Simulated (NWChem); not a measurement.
# InH5S; SMILES of its parts S.[InH3]

```xyz
7

In     0.0115    -0.7400     0.0000
H      0.8643    -0.8863     1.5055
H      0.8643    -0.8863    -1.5055
H     -1.7276    -0.8318     0.0000
S      0.0706     2.1411     0.0000
H     -0.8474     2.3035     0.9778
H     -0.8474     2.3035    -0.9778
```
Atoms are numbered in this order, from 1.

Results from NWChem. The geometry was optimised at PBE0/def2-SVP. def2 effective core potentials on In; no spin-orbit coupling. Vertical excitations in the gas phase; the lowest state need not have the same character in each row.

| level | lowest excitation, singlet (eV) | orbital gap (eV) | relative time |
|---|---|---|---|
| PBE/def2-SVP, TDA | 5.22 | 5.09 | 1 |
| B3LYP/def2-SVP, TDA | 5.62 | 6.59 | 3 |
| BHandHLYP/def2-SVP, TDA | 6.16 | 8.84 | 3 |
| CAM-B3LYP/def2-SVP, TDA | 5.92 | 9.23 | 5 |

The last column is a rough cost ratio, cheapest run = 1.
